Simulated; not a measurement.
Reactions of `CC=NC`.

Isolated molecules relaxed with PBE0-D4/def2-TZVP; ΔE leaves out vibrations. CCSD(T)/CBS is the MP2 limit (def2-TZVPP, def2-QZVPP) plus CCSD(T) − MP2 in def2-TZVPP, frozen cores. This one scheme is used for every species. Double bonds are as drawn, so ΔE can hold a change between cis and trans. DFT in def2-TZVPP. Elements past krypton have def2 core potentials. For Br, Sn outer-core shells are correlated without core-valence functions, which leaves a few kJ/mol of doubt a bond. Scalar relativity is left out up to krypton. Each species was taken in one conformer, which may not be the lowest.

```csv
reaction,PBE0-D4 (kcal/mol),B2PLYP (kcal/mol),CCSD(T)/CBS(def2) (kcal/mol)
`C/C=N/C` + H₂S → `C/N=C/S` + CH₄,-0.7,-0.6,0.4
`C/C=N/C` + `C[O][SnH2][SH]` → `C[O][SnH2][S]C` + `CC=N`,0.5,1.1,-0.2
`C/C=N/C` + `CC(=N)N` → `CNC(C)=N` + `C=NC`,10.7,10.5,10.1
`C/C=N/C` + `CNCN` → `CNCNC` + `C=NC`,13.9,13.5,13.4
`C/C=N/C` + `C[Si](O)(O)Br` → `CO[Si](C)(O)Br` + `CC=N`,10.1,9.8,9.6
```

Largest T1 diagnostic: 0.013, for `C[O][SnH2][SH]`.

Wall times of runs on species here: PBE0-D4/def2-TZVP vibrational analysis (9 runs), 1.7 s to 2.9 min each. They ran on 2 threads of AMD EPYC 7R13 or Arm Neoverse V1 (where recorded), plus one NVIDIA H100 GPU for one of the runs. Some shared hosts and GPUs; development build.
